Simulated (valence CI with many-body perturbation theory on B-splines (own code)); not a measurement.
Values are calculated unless marked as measured or tabulated.
**From CI to CI+MBPT in Cm⁸⁰⁺**

Level of theory: configuration interaction combined with many-body perturbation theory (CI+MBPT): six valence electrons over a frozen Dirac-Fock core [Ne], a basis of 9 s, 9 p, 8 d, 6 f, 3 g, 1 h functions for each j, with the one-electron correlation potential Σ1 (screened to all orders), the two-electron term Σ2, the three-electron term Σ3, Breit, model QED; selected single and double excitations, second order for the rest, scaled by the run's own slope (own B-spline code, finite nucleus).

No measured spectrum was set against this ion. As an estimate, large intervals hold to a few tenths of a per cent, small ones and those within an open d or f shell to about a per cent. Among the levels kept, up to 1200 cm⁻¹ of a level comes from second order outside the variational space, and about a tenth of that is noise between levels of different J, which matters for small intervals.

Each rung adds one term. CI alone is the Dirac-Coulomb CI over the frozen core; QED comes last and gives the full result, which names the levels. Energies are above (3s^2 3p1/2^2 3p3/2^2) J=2 on the same rung, in × 10³ cm⁻¹.

Levels are named by their leading jj configuration (3d3/2^4 stands for four electrons in 3d with j = 3/2), which in mixed levels can hold well under half, so a name can repeat and another be missing.

```csv
Level,CI alone
(3s^2 3p1/2^2 3p3/2^2) J=0,215.13
(3s^2 3p1/2^2 3p3/2 3d3/2) J=2,2699.9
(3s^2 3p1/2^2 3p3/2 3d3/2) J=3,2810.8
(3s^2 3p1/2^2 3p3/2 3d3/2) J=1,2801.6
(3s^2 3p1/2^2 3p3/2 3d3/2) J=0,2791.9
(3s^2 3p1/2^2 3p3/2 3d5/2) J=4,4938.1
(3s^2 3p1/2^2 3p3/2 3d5/2) J=2,5033.7
(3s^2 3p1/2^2 3p3/2 3d5/2) J=3,5234.5
(3s^2 3p1/2^2 3p3/2 3d5/2) J=1,5355.0
(3s^2 3p1/2^2 3d3/2^2) J=2,5516.7
(3s^2 3p1/2^2 3d3/2^2) J=0,5789.3
(3s^2 3p1/2^2 3d3/2 3d5/2) J=3,7818.1
(3s^2 3p1/2^2 3d3/2 3d5/2) J=2,7937.4
(3s^2 3p1/2^2 3d3/2 3d5/2) J=4,8000.3
(3s^2 3p1/2^2 3d3/2 3d5/2) J=1,7987.7
(3s^2 3p1/2^2 3d5/2^2) J=4,10216
```

**Question.** What do these energies become with core correlation, Breit and QED?

**Answer.** (3s^2 3p1/2^2 3p3/2^2) J=0 225.09 (+9.97); (3s^2 3p1/2^2 3p3/2 3d3/2) J=2 2662.7 (-37.28); (3s^2 3p1/2^2 3p3/2 3d3/2) J=3 2763.6 (-47.15); (3s^2 3p1/2^2 3p3/2 3d3/2) J=1 2766.3 (-35.32); (3s^2 3p1/2^2 3p3/2 3d3/2) J=0 2769.1 (-22.85); (3s^2 3p1/2^2 3p3/2 3d5/2) J=4 4854.1 (-84.03); (3s^2 3p1/2^2 3p3/2 3d5/2) J=2 4955.7 (-78.01); (3s^2 3p1/2^2 3p3/2 3d5/2) J=3 5148.6 (-85.85); (3s^2 3p1/2^2 3p3/2 3d5/2) J=1 5284.3 (-70.67); (3s^2 3p1/2^2 3d3/2^2) J=2 5442.5 (-74.22); (3s^2 3p1/2^2 3d3/2^2) J=0 5734.8 (-54.52); (3s^2 3p1/2^2 3d3/2 3d5/2) J=3 7699.6 (-118.58); (3s^2 3p1/2^2 3d3/2 3d5/2) J=2 7821.8 (-115.61); (3s^2 3p1/2^2 3d3/2 3d5/2) J=4 7864.7 (-135.66); (3s^2 3p1/2^2 3d3/2 3d5/2) J=1 7889.2 (-98.47); (3s^2 3p1/2^2 3d5/2^2) J=4 10050 (-166.74).

**Question.** How does the ionisation energy move along the ladder, and which term matters most?

**Answer.** CI alone 11119, + Σ1 11120, + Σ2 11120, + Σ3 11119, + Breit 11107, + QED 11105 eV. The largest step is Breit, -12 eV. NIST lists 11100 ± 150 eV (theoretical).

The calculation behind this took 6.9 min of wall time on one thread of Intel Xeon at 2.3 GHz. The host was shared, so the time is rough.
